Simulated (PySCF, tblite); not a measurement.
Isomers of C5H7N3. Method: GFN2-xTB as coded in tblite; computed harmonic values from a numerical Hessian at the method's own geometry, unscaled. Errors from tens to a few hundred cm⁻¹ against measured bands are possible. One conformer each.

Electronic energies: PBE0/pcSseg-1 single points on the GFN2-xTB geometries (PySCF, gas phase).

```json
{"SMILES": "C=Cc1nncn1C", "electronic energy, lowest = 0 (kJ/mol)": "0.0"}
{"SMILES": "C=Cn1nncc1C", "electronic energy, lowest = 0 (kJ/mol)": "40.4"}
{"SMILES": "CCc1cnnnc1", "electronic energy, lowest = 0 (kJ/mol)": "80.6"}
{"SMILES": "c1cn(C2CC2)nn1", "electronic energy, lowest = 0 (kJ/mol)": "71.1"}
```

Question: How do GFN2-xTB zero-point energies change the relative energies?

Answer: 
| SMILES | ZPE (kJ/mol) | of it from modes above 1550 cm⁻¹ | electronic (kJ/mol) | with ZPE, lowest = 0 (kJ/mol) | lowest mode (cm⁻¹) | rings |
| --- | --- | --- | --- | --- | --- | --- |
| C=Cc1nncn1C | 306.5 | 138.6 | 0.0 | 0.0 | 86 | 1 |
| C=Cn1nncc1C | 306.4 | 148.7 | 40.4 | 40.3 | 85 | 1 |
| c1cn(C2CC2)nn1 | 311.5 | 130.9 | 71.1 | 76.1 | 39 | 2 |
| CCc1cnnnc1 | 306.8 | 126.7 | 80.6 | 80.8 | 36 | 1 |

The zero-point energies span 5.1 kJ/mol, from `C=Cn1nncc1C` to `c1cn(C2CC2)nn1`. The order is unchanged.

Question: And how do the electronic energies of GFN2-xTB itself compare?

Answer: `C=Cc1nncn1C` 0.0; `C=Cn1nncc1C` 40.4; `c1cn(C2CC2)nn1` 45.2; `CCc1cnnnc1` 89.0 kJ/mol, lowest = 0. Against the energies above, taken from the same isomer `C=Cc1nncn1C`, the largest difference is 25.9 kJ/mol.

Question: What do entropy and thermal enthalpy add at 298.15 K and 1 bar (rigid rotor, harmonic oscillator, one conformer each)?

Answer: 
```
        SMILES  point group  symmetry number  S (J/(mol K))  H − H(0) (kJ/mol)  ZPE + H − H(0) − TS (kJ/mol)
   C=Cc1nncn1C           Cs                1          359.7              22.56                         221.9
   C=Cn1nncc1C           Cs                1          357.0              22.33                         222.3
c1cn(C2CC2)nn1           Cs                1          345.8              19.92                         228.3
    CCc1cnnnc1           Cs                1          362.8              22.16                         220.8
```

Wall-clock times with 15 atoms in the input, where recorded: PBE0/pcSseg-1 NMR shielding in PySCF (4 runs), 20 to 81 s each. They ran on one thread of Arm Neoverse V1 or Arm Neoverse V2 (where recorded). Each time covers all that its run computed. Some hosts were shared with other jobs.
